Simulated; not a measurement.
Reactions of CH$_{5}$FNOV (`[CH3][V](=[NH])([OH])[F]`).

Program: an electronic-structure code. Geometries: PBE0-D4/def2-TZVP. ΔE: electronic, gas phase. CCSD(T)/CBS is the MP2 limit (def2-TZVPP, def2-QZVPP) plus CCSD(T) − MP2 in def2-TZVPP, frozen cores. This one scheme is used for every species. Functionals use def2-TZVPP. For V outer-core shells are correlated without core-valence functions, which leaves a few kJ/mol of doubt a bond. Scalar relativity is left out up to krypton. Each species was taken in one conformer, which may not be the lowest.

| reaction | HF/CBS(def2) (kJ/mol) | ωB97M-V (kJ/mol) | PBE-D4 (kJ/mol) | CCSD(T)/CBS(def2) (kJ/mol) |
| --- | --- | --- | --- | --- |
| `[CH3][V](=[NH])([OH])[F]` + H–F → `[CH3][V](=[NH])([F])[F]` + H₂O | -56 | -47 | -47 | -40 |
| `[CH3][V](=[NH])([OH])[F]` + NH₃ → `[NH]=[V]([NH2])([OH])[F]` + CH₄ | -88 | -99 | -110 | -101 |
| `[CH3][V](=[NH])([OH])[F]` + CH₃OH → `C[O][V]([CH3])(=[NH])[OH]` + H–F | 34 | 22 | 16 | 6 |
| `[CH3][V](=[NH])([OH])[F]` + HCl → `[CH3][V](=[NH])([F])[Cl]` + H₂O | -44 | -38 | -38 | -44 |
| `[CH3][V](=[NH])([OH])[F]` + H₂O → `[NH]=[V]([OH])([OH])[F]` + CH₄ | -129 | -138 | -151 | -135 |

Largest T1 diagnostic: 0.031, for `[CH3][V](=[NH])([OH])[F]`, so its coupled-cluster energy is less sure.

Wall-clock times of runs on species here: PBE0-D4/def2-TZVP vibrational analysis (12 runs), 0.8 s to 7.5 min each. They ran on 2 to 4 threads of various AMD EPYC, Arm Neoverse and Intel Xeon processors (where recorded), plus one NVIDIA H100 GPU for one of the runs. Some shared hosts and GPUs; development build.
